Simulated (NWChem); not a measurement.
Species: AlH₂OClF₂; SMILES of its parts O.[F][Al]([F])[Cl]

```xyz
7

Al     0.2394    -0.2031     0.0000
F      0.7353    -0.9368     1.4342
F      0.7353    -0.9368    -1.4342
Cl    -0.0725     1.8767     0.0000
O     -1.5149    -1.1224     0.0000
H     -1.4986    -1.7112    -0.7852
H     -1.4986    -1.7112     0.7852
```
Atoms are numbered in this order, from 1.

Results from NWChem. Pople sets run with spherical d functions. All runs use the structure optimised with PBE-D3(BJ)/def2-SVP. Ions are spin-unrestricted doublets at the neutral geometry; other ion states weren't tried.

Question: Predict the results for B3LYP/6-31G*. Quantities: vertical ionisation energy, ΔSCF (eV); −ε(HOMO) (eV).

Answer: 
* **vertical ionisation energy, ΔSCF (eV)**: 11.53
* **−ε(HOMO) (eV)**: 8.57
